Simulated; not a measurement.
**Molecular dynamics of ClH5N2Si**

Input file:

```yaml
crystal:
  periodic: [false, false, false]
  atoms:
    - { symbol: Si, position_ang: [0.040002, -0.059156, -0.056452] }
    - { symbol: Cl, position_ang: [-0.054723, -0.126335, 2.049018] }
    - { symbol: "N", position_ang: [1.602991, -0.021594, -0.787059] }
    - { symbol: H, position_ang: [2.233103, -0.811083, -0.637348] }
    - { symbol: H, position_ang: [2.115887, 0.8606, -0.805504] }
    - { symbol: H, position_ang: [-0.595363, 1.250555, -0.413335] }
    - { symbol: "N", position_ang: [-0.685207, -1.55609, -0.531966] }
    - { symbol: H, position_ang: [-1.463836, -1.925252, 0.012365] }
    - { symbol: H, position_ang: [-0.803553, -1.741144, -1.528519] }
basis:
  gaussian: { orbitals: "6-31G*" }
hamiltonian:
  xc: revpbe
  dispersion: d4
md:
  timestep: 0.5
  n_steps: 166
  ensemble: nvt_nose_hoover
  temperature: 500.0
  initial_velocities: maxwell_boltzmann
  seed: 148731
  nose_hoover: { tau: 50.0, chain_length: 3 }
```

Command:

```bash
$ dft run input.yaml --threads 2 --pin off --max-ram 3072MiB --backend cpu --events-out ev --progress --plain --runs-dir out
```

It starts from a relaxed structure.

Output, in part (step lines, the closing report, with atoms numbered from 0):

```
md step     0: t =     0.00 fs  T =   500.0 K  F+E_penalty+E_count = -23459.17119039 eV  E_kin = 0.452410 eV  conserved = -23458.71878039 eV  (26 SCF iters)
[... lines left out ...]
Total energy: -23458.83748925 eV, -862.0963767588 hartree
Atom 0 at     0.008612    -0.058618    -0.017177 Å, force     1.598700     0.606896    -2.250375 eV/Å
Atom 1 at    -0.049606    -0.124760     2.047162 Å, force    -0.032105     0.026535     0.483755 eV/Å
Atom 2 at     1.636686    -0.028424    -0.824549 Å, force    -1.318881    -0.318197     0.774265 eV/Å
Atom 3 at     2.188486    -0.869083    -0.585507 Å, force    -0.087142     0.462518    -0.150977 eV/Å
Atom 4 at     2.234333     0.794341    -0.958056 Å, force    -0.263636    -0.138654     0.295946 eV/Å
Atom 5 at    -0.843907     1.104010    -0.471121 Å, force     0.482822     0.189860     0.307935 eV/Å
Atom 6 at    -0.664247    -1.526873    -0.561364 Å, force    -0.471801    -0.618550     1.120697 eV/Å
Atom 7 at    -1.453602    -1.817239     0.010097 Å, force    -0.173376    -0.370984     0.020651 eV/Å
Atom 8 at    -0.703951    -1.959807    -1.467301 Å, force     0.265420     0.160576    -0.601897 eV/Å
Dipole moment:     0.074927    -0.137879    -0.334489 e Å
```

The steps, from the saved trajectory:

| time (fs) | T (K) | potential energy less start (eV) | conserved less start (meV/atom) |
| --- | --- | --- | --- |
| 0 | 500 | 0.000 | 0.00 |
| 2.5 | 390 | 0.100 | 0.07 |
| 5 | 236 | 0.240 | 0.09 |
| 7.5 | 164 | 0.306 | 0.10 |
| 10 | 172 | 0.299 | 0.05 |
| 12.5 | 140 | 0.330 | 0.09 |
| 15 | 172 | 0.303 | 0.09 |
| 17.5 | 297 | 0.193 | 0.08 |
| 20 | 418 | 0.091 | 0.01 |
| 22.5 | 365 | 0.146 | 0.06 |
| 25 | 248 | 0.259 | 0.08 |
| 27.5 | 186 | 0.319 | 0.10 |
| 30 | 211 | 0.302 | 0.06 |
| 32.5 | 216 | 0.304 | 0.08 |
| 35 | 225 | 0.303 | 0.08 |
| 37.5 | 272 | 0.269 | 0.10 |
| 40 | 385 | 0.179 | 0.05 |
| 42.5 | 420 | 0.163 | 0.06 |
| 45 | 368 | 0.225 | 0.08 |
| 47.5 | 291 | 0.308 | 0.13 |
| 50 | 302 | 0.310 | 0.07 |
| 52.5 | 284 | 0.338 | 0.09 |
| 55 | 237 | 0.390 | 0.09 |
| 57.5 | 204 | 0.429 | 0.14 |
| 60 | 295 | 0.357 | 0.10 |
| 62.5 | 405 | 0.271 | 0.09 |
| 65 | 475 | 0.223 | 0.08 |
| 67.5 | 472 | 0.241 | 0.11 |
| 70 | 449 | 0.277 | 0.12 |
| 72.5 | 417 | 0.317 | 0.09 |
| 75 | 300 | 0.433 | 0.13 |
| 77.5 | 210 | 0.520 | 0.14 |
| 80 | 238 | 0.500 | 0.16 |
| 82.5 | 397 | 0.363 | 0.10 |

The run went to its last step. The conserved energy stayed within 0.17 meV per atom of its start (net change 0.087 meV per atom), so the integration is sound. The mean temperature of the second half is 32 % below the set value. A run of 0.083 ps of so small a system gives no equilibrium averages.

The same pairs are bonded in the first frame and the last. Pairs count as bonded within 1.25 times the sum of covalent radii (0.12 Å more for H–H).

Last frame:

```xyz
9
Properties=species:S:1:pos:R:3
Si 0.009 -0.059 -0.017
Cl -0.050 -0.125 2.047
N 1.637 -0.028 -0.825
H 2.188 -0.869 -0.586
H 2.234 0.794 -0.958
H -0.844 1.104 -0.471
N -0.664 -1.527 -0.561
H -1.454 -1.817 0.010
H -0.704 -1.960 -1.467
```

Run time: 6.9 min on 2 threads of Intel(R) Xeon(R) Platinum 8259CL CPU @ 2.50GHz (Skylake/Cascade Lake) (shared host), peak memory 0.13 GiB.
